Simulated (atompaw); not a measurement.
What one change does to a pseudopotential (neptunium (Np), PAW (atompaw))

| Item | Value |
| --- | --- |
| Element | Np |
| Generator | atompaw 4.2.0.5 |
| Type | PAW |
| Functional | LDA (PW92) |
| Relativity | scalar-relativistic |
| Frozen core | [Xe] 4f14 5d10 |
| Valence charge | 15 |
| Reference configuration | 5f3 6s2 6p6 6d2 7s2 7p0 |
| Partial waves | 6s (bound): rc 1.60 bohr; 7s (bound): rc 3.00 bohr; 6p (bound): rc 3.00 bohr; 7p (bound, empty): rc 3.00 bohr; 6d (bound): rc 3.00 bohr; 6d channel at 0.35 Ry: rc 3.00 bohr; 5f (bound): rc 3.00 bohr; 5f channel at -0.15 Ry: rc 3.00 bohr |
| Local potential | bessel scheme, radius 2.05 bohr |
| Core correction | smooth core density matched at 1.60 bohr |
| Augmentation charge | besselshape compensation charge, radius 2.75 bohr; PAW radius 3.00 bohr; waves and projectors: custom polynom2 7 10 vanderbiltortho |

All-electron outer shells of the reference configuration (LDA (PW92), scalar-relativistic, ld1.x):

```csv
shell,level (eV),outermost node (bohr),outermost maximum (bohr)
5p,-222.01,0.40,0.69
5d,-109.12,0.42,0.78
6s,-53.11,0.76,1.31
6p,-26.29,0.86,1.56
5f,-7.64,0.43,1.00
7s,-4.85,1.69,3.29
6d,-3.21,1.04,2.26
7p,-1.30,2.12,4.68
```

Change: wave 6p (bound): rc 3.00 bohr becomes 6p (bound): rc 1.86 bohr.

Cutoffs: the cutoffs (Ry, on a coarse ladder) from which the occupation-weighted sum of valence levels, in a spherical-Bessel basis at the reference potential, stays within 10 and 1 mRy of its value at 400 Ry; they do not see the model core or the augmentation charge, which bear on the density cutoff.

Problem. What does the change do?

Solution. The potential gets softer (25 Ry and 50 Ry → 21 Ry and 40 Ry); both files keep a bound ghost (s); the range in which the p phases agree narrows (upper end 4.5 → 0.1).

| quantity | base | changed |
| --- | --- | --- |
| cutoff, loose | 25 Ry | 21 Ry |
| cutoff, tight | 50 Ry | 40 Ry |
| loose cutoff by channel (10 mRy a level) | s 18 Ry, p 10 Ry, d 10 Ry, f 12 Ry | s 18 Ry, p 12 Ry, d 10 Ry, f 12 Ry |
| bound ghosts | s | s |
| s: phases at 3.02 bohr within 0.05 rad from the reference energy up to (Ry; the scan ends near 5) | -0.1 | -0.1 |
| p: phases at 3.02 bohr within 0.05 rad from the reference energy up to (Ry; the scan ends near 5) | 4.5 | 0.1 |
| d: phases at 3.02 bohr within 0.05 rad from the reference energy up to (Ry; the scan ends near 5) | to the end of the scan | to the end of the scan |
| f: phases at 3.02 bohr within 0.05 rad from the reference energy up to (Ry; the scan ends near 5) | 1.0 | 1.0 |
| lowest overlap eigenvalue by channel | s 0.37, p 0.80, d 0.88, f 1.00 | s 0.37, p 0.35, d 0.88, f 1.00 |

 A true bound ghost makes a file unfit for plane-wave use even where its test errors are small: the radial tests pick states by their node count and pass the ghost by. The cutoffs see the waves, projectors and local potential, not the compensation charge or the core.

The phases are scanned on a grid, which can step over a narrow ghost, so a range of agreement may be shorter than given.

Time and hardware: of two timed runs behind this, the shorter took 26 s of wall time and the longer 27 s, on one thread (processor not recorded).
